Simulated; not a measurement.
Values are calculated unless marked as measured or tabulated.
Species: Th+. Configuration: [Rn] 6d1 7s2 (the NIST ground configuration). Code: a radial shooting solver on a logarithmic mesh with Libxc functionals. Model: scalar-relativistic Kohn-Sham, BLYP, spin-polarised, spherical densities, point nucleus; open shells are filled with parallel spins first (spin-orbit coupling, left out, can overturn this in heavy ions).

X-ray form factor f0, the Fourier transform of the density (f0(0) = 89):

sin(theta)/lambda (1/angstrom)  f0 (electrons)
0.05                                    87.450
0.1                                     83.705
0.15                                    79.281
0.2                                     74.940
0.25                                    70.838
0.3                                     66.995
0.4                                     60.135
0.5                                     54.269
0.6                                     49.156
0.8                                     40.746
1                                       34.352
1.25                                    28.209
1.5                                     23.382
2                                       17.054

The calculation behind this took 0.4 s of wall time on one thread (processor not recorded).
